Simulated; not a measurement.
Results of a calculation; reference values are marked as such.
Effect of the nuclear size on neutral copernicium, [Rn] 5f14 6d10 7s2. Level of theory: Dirac Kohn-Sham, PBE, spin-unpolarised, spherical densities, finite nucleus; Fermi nuclear charge, rms radius 6.07 fm (a radial shooting solver on a logarithmic mesh with Libxc functionals). The rms radius is varied about that value; shifts are against it.

rms radius (fm) = 5.1609: total energy shift (eV) -763; density at nucleus (e/bohr^3) 4.068e+07; 1s1/2 shift (meV) -271000; 2s1/2 shift (meV) -57900; 6s1/2 shift (meV) -288; 6p1/2 shift (meV) -37.6; 7s1/2 shift (meV) -29.0; 6d5/2 shift (meV) 11.6; 7p1/2 (empty) shift (meV) 1.17
rms radius (fm) = 5.8287: total energy shift (eV) -204; density at nucleus (e/bohr^3) 3.634e+07; 1s1/2 shift (meV) -72700; 2s1/2 shift (meV) -15500; 6s1/2 shift (meV) -77.2; 6p1/2 shift (meV) -10.1; 7s1/2 shift (meV) -7.76; 6d5/2 shift (meV) 3.11; 7p1/2 (empty) shift (meV) 0.313
rms radius (fm) = 6.0716: total energy shift (eV) 0; density at nucleus (e/bohr^3) 3.499e+07; 1s1/2 shift (meV) 0.000; 2s1/2 shift (meV) 0.000; 6s1/2 shift (meV) 0.000; 6p1/2 shift (meV) 0.000; 7s1/2 shift (meV) 0.000; 6d5/2 shift (meV) 0.000; 7p1/2 (empty) shift (meV) 0.000
rms radius (fm) = 6.3084: total energy shift (eV) 200; density at nucleus (e/bohr^3) 3.377e+07; 1s1/2 shift (meV) 71200; 2s1/2 shift (meV) 15200; 6s1/2 shift (meV) 75.4; 6p1/2 shift (meV) 9.91; 7s1/2 shift (meV) 7.57; 6d5/2 shift (meV) -3.04; 7p1/2 (empty) shift (meV) -0.305
rms radius (fm) = 6.9095: total energy shift (eV) 710; density at nucleus (e/bohr^3) 3.102e+07; 1s1/2 shift (meV) 253000; 2s1/2 shift (meV) 53800; 6s1/2 shift (meV) 267; 6p1/2 shift (meV) 35.3; 7s1/2 shift (meV) 26.8; 6d5/2 shift (meV) -10.8; 7p1/2 (empty) shift (meV) -1.08

Slopes of the eigenvalues against <r^2> in GHz/fm^2, as finite differences over the two radii next to the reference (eigenvalue slopes, not the field-shift constants of lines): 1s1/2 5980000, 2s1/2 1270000, 6s1/2 6340, 6p1/2 831, 7s1/2 637, 6d5/2 -255, 7p1/2 (empty) -25.6.

Time and hardware: 5 timed runs behind this needed 0.2 s of wall time each, on one thread of AMD EPYC 7R43. The hosts were shared, so the times are rough.
